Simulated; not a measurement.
Reactions of H$_{8}$N$_{2}$SSi$_{2}$ (`N[SiH2]S[SiH2]N`).

Computed with an electronic-structure code on PBE0-D4/def2-TZVP structures; ΔE is electronic, products minus reactants. CBS: MP2 limit from def2 TZ/QZ plus the TZ coupled-cluster correction, frozen cores. This one scheme is used for every species, atoms too. Functionals use def2-TZVPP. Open shells (•) are unrestricted, without spin–orbit coupling. Spin–orbit coupling would lower the free atoms: a little for Cl, S, Si. For Se outer-core shells are correlated without core-valence functions, so the limit isn't a true one: a few kJ/mol of doubt a bond, and 10 to 20 or more in all where bonds break to atoms. Scalar relativity is left out up to krypton. One conformer a species, not always the lowest.

```
                                                            reaction  CCSD(T)/CBS(def2) (kJ/mol)
`N[SiH2]S[SiH2]N` + `[SiH3][SeH]` → `N[SiH2][Se][SiH3]` + `N[SiH2]S`                           2
                           `N[SiH2]S[SiH2]N` → `N[SiH2]S` + `N[SiH]`                         237
                   `N[SiH2]S[SiH2]N` + NH₃ → `N[SiH2]N` + `N[SiH2]S`                           ?
                        `N[SiH2]S[SiH2]N` → 8 H• + 2 N• + S• + 2 Si•                        4308
                   `N[SiH2]S[SiH2]N` + Cl• → `N[SiH]S[SiH2]N`• + HCl                           ?
                          `N[SiH2]S[SiH2]N` → H• + `N[SiH]S[SiH2]N`•                           ?
  `N[SiH2]S[SiH2]N` + `[AlH2][SH]` → `N[SiH2][S][AlH2]` + `N[SiH2]S`                           7
                     `N[SiH2]S[SiH2]N` + H• → `N[SiH]S[SiH2]N`• + H₂                         -57
    `N[SiH2]S[SiH2]N` + `C[SiH2]N` → `C[SiH](N)[SiH2]N` + `N[SiH2]S`                          93
```

(1) Fill in the missing values. (Estimate.)

Largest T1 diagnostic: 0.015, for `N[SiH]`.

Answers

(1) The program gave: `N[SiH2]S[SiH2]N` + NH₃ → `N[SiH2]N` + `N[SiH2]S`: +20.7 kJ/mol; `N[SiH2]S[SiH2]N` + Cl• → `N[SiH]S[SiH2]N`• + HCl: -46.9 kJ/mol; `N[SiH2]S[SiH2]N` → H• + `N[SiH]S[SiH2]N`•: +403.7 kJ/mol.

Wall times of runs on species here (2 to 15 atoms): PBE0-D4/def2-TZVPP single point (14 runs), 0.05 to 7 s each on 2 to 4 threads, plus one NVIDIA H100 GPU for 3 of the runs; CCSD(T)/def2-TZVPP single point (14 runs), 0.1 s to 7.2 min each on 2 to 4 threads, plus one NVIDIA H100 GPU for 4 of the runs; PBE0-D4/def2-TZVP relaxation (14 runs), 0.15 s to 3.4 min each on 2 to 4 threads, plus one NVIDIA H100 GPU for 3 of the runs; PBE0-D4/def2-TZVP vibrational analysis (10 runs), 0.15 s to 3.6 min each on 2 threads. They ran on AMD EPYC 7R13 or Arm Neoverse V1 (where recorded). Some hosts and some GPUs were shared, so the times are rough. The program was a development build.
